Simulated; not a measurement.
Species: the rutherfordium ion Rf+. Configuration: [Rn] 5f14 6d1 7s2.

Method: non-relativistic Kohn-Sham, LDA (Slater exchange, Perdew-Wang correlation), spin-unpolarised, spherical densities, point nucleus; relativity is left out, which matters for an element this heavy; computed with a radial shooting solver on a logarithmic mesh with Libxc functionals.

Energy parts (hartree):
total: -34329.7564
kinetic: 34321.4382
electron-nucleus: -81446.2377
Hartree: 13316.2545
exchange-correlation: -521.2114

Orbitals (lengths in bohr, moments of r in powers of bohr; r(90%) holds 90 % of the orbital's charge):
| orbital | occ. | eigenvalue (hartree) | r(90%) |
|---|---|---|---|
| 1s | 2 | -4759.984 | 0.0258 |
| 2s | 2 | -846.5750 | 0.0926 |
| 2p | 6 | -822.6537 | 0.0821 |
| 3s | 2 | -222.1609 | 0.217 |
| 3p | 6 | -210.0901 | 0.209 |
| 3d | 10 | -187.4569 | 0.187 |
| 4s | 2 | -59.78663 | 0.443 |
| 4p | 6 | -53.96472 | 0.444 |
| 4d | 10 | -43.02112 | 0.443 |
| 4f | 14 | -27.65083 | 0.428 |
| 5s | 2 | -13.54088 | 0.876 |
| 5p | 6 | -11.10614 | 0.911 |
| 5d | 10 | -6.74000 | 1.00 |
| 6s | 2 | -2.13236 | 1.99 |
| 6p | 6 | -1.43830 | 2.25 |
| 5f | 14 | -1.43411 | 1.36 |
| 6d | 1 | -0.45928 | 3.44 |
| 7s | 2 | -0.38006 | 5.15 |

The highest occupied level is 7s at -10.342 eV. The density falls to 0.001 e/bohr^3 at r = 4.92 bohr. Virial ratio -V/T = 2.00024. Summed over all electrons, <r^2> = 81.02 bohr^2, which gives a Langevin (diamagnetic) susceptibility term of -64.2 x 10^-6 cm^3/mol. For comparison, the ionisation energy in NIST's Atomic Spectra Database is 14.35 eV (theoretical). In exact Kohn-Sham theory the highest level is minus the ionisation energy, but local and semilocal functionals leave it too shallow, through self-interaction and a potential that decays too fast; potentials with the right tail come closer.

Beside tabulated values, note that spin-unpolarised runs miss the spin-polarisation part of the exchange energy of open shells.

The calculation behind this took 0.21 s (wall time) on one thread (processor not recorded).
